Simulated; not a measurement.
Mc, 115 electrons, occupied as [Rn] 5f14 6d10 7s2 7p3 (a chosen configuration; the ground configuration is not known). Calculated with a radial shooting solver on a logarithmic mesh with Libxc functionals: Dirac Kohn-Sham, BP86, spin-unpolarised, spherical densities, finite nucleus; open shells fill j = l - 1/2 first; Fermi nuclear charge, rms radius 6.1 fm (estimated from 0.836 A^(1/3) + 0.57 fm).

Radial electron density D(r) = 4 pi r^2 rho(r):

r (bohr)   D(r) (e/bohr)
0.0009876          87.63
0.001371           116.6
0.001903           149.2
0.002642           181.6
0.003638           206.4
0.005051           217.1
0.007011           208.3
0.009733           187.7
0.01351            178.1
0.01861            198.5
0.02583            230.5
0.03586            224.1
0.04978            195.8
0.0691             221.6
0.09592            232.8
0.1321             175.0
0.1834             184.8
0.2546             155.3
0.3534             83.06
0.4906             80.40
0.681              53.52
0.9378             29.05
1.302              16.58
1.807              8.210
2.509              3.185
3.483             0.9588
4.835             0.2426
6.658            0.04847
9.242           0.005178
12.83          0.0002302

D(r) has 5 maxima, at r = 0.00513, 0.0291, 0.0858, 0.202, 0.464 bohr, and minima at 0.0129, 0.0514, 0.148, 0.395 bohr, inside which lie 2.30, 10.45, 30.38, 63.79 electrons.

Timing: the run behind this took 0.23 s of wall time on one thread of Arm Neoverse V2. The host was shared with other jobs.
